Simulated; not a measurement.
Th4+, 86 electrons, occupied as [Xe] 4f14 5d10 6s1 6p6 6d1 (not the ground configuration).

All-electron calculation, scalar-relativistic Kohn-Sham, LDA (Slater exchange, Perdew-Wang correlation), spin-polarised, spherical densities, finite nucleus; open shells are filled with parallel spins first (spin-orbit coupling, left out, can overturn this in heavy ions); Fermi nuclear charge, rms radius 5.7848 fm. Program: a radial shooting solver on a logarithmic mesh with Libxc functionals.

Energy parts (Ry):
total: -52832.0241
kinetic: 61494.4677
electron-nucleus: -132951.0153
Hartree: 19502.1627
exchange-correlation: -877.6392

Orbitals (lengths in bohr, moments of r in powers of bohr; <r^-3> diverges for s and p1/2; r(max) is where P^2 peaks; r(90%) holds 90 % of the orbital's charge):
| orbital | occ. | eigenvalue (Ry) | r(max) | r(90%) | <r> | <r^-3> |
|---|---|---|---|---|---|---|
| 1s up | 1 | -8075.059 | 0.008461 | 0.0261 | 0.01411 | - |
| 1s down | 1 | -8075.053 | 0.008461 | 0.0261 | 0.01411 | - |
| 2s up | 1 | -1499.996 | 0.05000 | 0.0925 | 0.05927 | - |
| 2s down | 1 | -1499.991 | 0.05000 | 0.0925 | 0.05927 | - |
| 2p up | 3 | -1257.220 | 0.04244 | 0.0897 | 0.05488 | 43250 |
| 2p down | 3 | -1257.215 | 0.04244 | 0.0897 | 0.05488 | 43250 |
| 3s up | 1 | -378.0628 | 0.1413 | 0.224 | 0.1529 | - |
| 3s down | 1 | -378.0585 | 0.1413 | 0.224 | 0.1529 | - |
| 3p up | 3 | -310.2407 | 0.1435 | 0.234 | 0.1566 | 10400 |
| 3p down | 3 | -310.2363 | 0.1435 | 0.234 | 0.1566 | 10400 |
| 3d up | 5 | -249.0707 | 0.1171 | 0.220 | 0.1422 | 1179 |
| 3d down | 5 | -249.0661 | 0.1171 | 0.220 | 0.1422 | 1179 |
| 4s up | 1 | -97.08768 | 0.3151 | 0.475 | 0.3320 | - |
| 4s down | 1 | -97.08102 | 0.3151 | 0.475 | 0.3320 | - |
| 4p up | 3 | -74.89295 | 0.3357 | 0.515 | 0.3567 | 2702 |
| 4p down | 3 | -74.88580 | 0.3357 | 0.515 | 0.3567 | 2702 |
| 4d up | 5 | -51.79460 | 0.3391 | 0.549 | 0.3708 | 277.7 |
| 4d down | 5 | -51.78669 | 0.3391 | 0.549 | 0.3708 | 277.7 |
| 4f up | 7 | -27.04713 | 0.2958 | 0.576 | 0.3702 | 61.21 |
| 4f down | 7 | -27.03899 | 0.2958 | 0.576 | 0.3701 | 61.22 |
| 5s up | 1 | -23.58749 | 0.6593 | 0.984 | 0.6968 | - |
| 5s down | 1 | -23.57017 | 0.6593 | 0.984 | 0.6967 | - |
| 5p up | 3 | -16.78836 | 0.7320 | 1.12 | 0.7839 | 623.9 |
| 5p down | 3 | -16.76755 | 0.7319 | 1.12 | 0.7834 | 624.6 |
| 5d up | 5 | -9.45269 | 0.8337 | 1.35 | 0.9258 | 51.57 |
| 5d down | 5 | -9.42098 | 0.8331 | 1.34 | 0.9239 | 51.80 |
| 5f up | 0 | -2.93406 | 1.124 | 2.20 | 1.414 | 5.214 |
| 5f down | 0 | -2.87075 | 1.116 | 2.19 | 1.406 | 5.306 |
| 6s up | 1 | -6.03848 | 1.398 | 2.12 | 1.501 | - |
| 6s down | 0 | -5.95918 | 1.395 | 2.11 | 1.499 | - |
| 6p up | 3 | -4.27782 | 1.639 | 2.53 | 1.782 | 118.0 |
| 6p down | 3 | -4.19487 | 1.638 | 2.53 | 1.784 | 117.9 |
| 6d up | 1 | -2.48080 | 2.142 | 3.40 | 2.371 | 7.565 |
| 6d down | 0 | -2.40821 | 2.148 | 3.43 | 2.388 | 7.392 |
| 7s up | 0 | -2.26295 | 2.937 | 4.27 | 3.065 | - |
| 7s down | 0 | -2.20946 | 2.952 | 4.31 | 3.093 | - |
| 7p up | 0 | -1.74105 | 3.496 | 5.06 | 3.629 | 31.35 |
| 7p down | 0 | -1.70049 | 3.531 | 5.13 | 3.678 | 30.16 |
| 7d up | 0 | -1.16224 | 4.655 | 6.70 | 4.775 | 2.312 |
| 7d down | 0 | -1.14092 | 4.731 | 6.81 | 4.857 | 2.199 |

The highest occupied level is 6d up at -33.753 eV. The configuration is held as typed, so some empty levels lie below it. The spin density at the nucleus is 1204 e/bohr^3 (1s 3, 2s 1, 3s 0, 4s -0, 5s -2, 6s 1201). The electron density at the nucleus is 5.701e+06 e/bohr^3 (large components only). Spin moment in Bohr magnetons: 2. Summed over all electrons, <r^2> = 50.43 bohr^2, which gives a Langevin (diamagnetic) susceptibility term of -39.9 x 10^-6 cm^3/mol.

Time and hardware: the calculation behind this took 0.33 s of wall time on one thread (processor not recorded).
